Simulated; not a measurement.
Th, 90 electrons, occupied as [Rn] 6d2.5 7s1.5 (fractional occupations, a model configuration). All-electron calculation, scalar-relativistic Kohn-Sham, B86b exchange with PBE correlation, spin-polarised, spherical densities, point nucleus; open shells are filled with parallel spins first (spin-orbit coupling, left out, can overturn this in heavy ions). Program: a radial shooting solver on a logarithmic mesh with Libxc functionals.

X-ray form factor f0, the Fourier transform of the density (f0(0) = 90):

sin(theta)/lambda (1/angstrom)  f0 (electrons)
0.05                                    88.173
0.1                                     84.006
0.15                                    79.357
0.2                                     74.915
0.25                                    70.770
0.3                                     66.929
0.4                                     60.133
0.5                                     54.301
0.6                                     49.178
0.8                                     40.735
1                                       34.346
1.25                                    28.214
1.5                                     23.385
2                                       17.050

Timing: the calculation behind this took 0.34 s of wall time on one thread (processor not recorded).
